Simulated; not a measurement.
The numbers below are computed, except where a source is named.
Polarisability of the nobelium ion No2+, [Rn] 5f14, at imaginary frequency. Level of theory: scalar-relativistic Kohn-Sham, LDA (Slater exchange, Perdew-Wang correlation), spin-polarised, spherical densities, finite nucleus; Fermi nuclear charge, rms radius 5.9 fm (estimated from 0.836 A^(1/3) + 0.57 fm) (a radial shooting solver on a logarithmic mesh with Libxc functionals). Response by self-consistent Sternheimer equations with the Hartree and adiabatic LDA kernel, the relativistic mass of each level held fixed and spin-orbit coupling left out.

| w (hartree) | alpha1(iw) (bohr^3) | alpha2(iw) (bohr^5) |
|---|---|---|
| 0.00266 | 8.689 | 21.77 |
| 0.0143 | 8.685 | 21.77 |
| 0.0360 | 8.660 | 21.73 |
| 0.0697 | 8.581 | 21.62 |
| 0.118 | 8.395 | 21.35 |
| 0.186 | 8.043 | 20.81 |
| 0.280 | 7.495 | 19.85 |
| 0.413 | 6.771 | 18.38 |
| 0.605 | 5.899 | 16.35 |
| 0.892 | 4.859 | 13.71 |
| 1.35 | 3.655 | 10.48 |
| 2.12 | 2.406 | 6.925 |
| 3.59 | 1.312 | 3.658 |
| 6.94 | 0.5269 | 1.371 |
| 17.5 | 0.1199 | 0.2776 |

Static values: alpha1 = 8.690 bohr^3 (1.288 angstrom^3; uncoupled 21.05), alpha2 = 21.77 bohr^5, alpha3 = 250.8 bohr^7. C6 = 61.91, C8 = 842.0, triple-dipole C9 = 349.1 atomic units. One-pole (London) frequency 4 C6 / (3 alpha1^2) = 1.093 hartree, against 0.780 for minus the highest occupied eigenvalue.

Time and hardware: the run behind this took 3.9 s of wall time on one thread (processor not recorded).
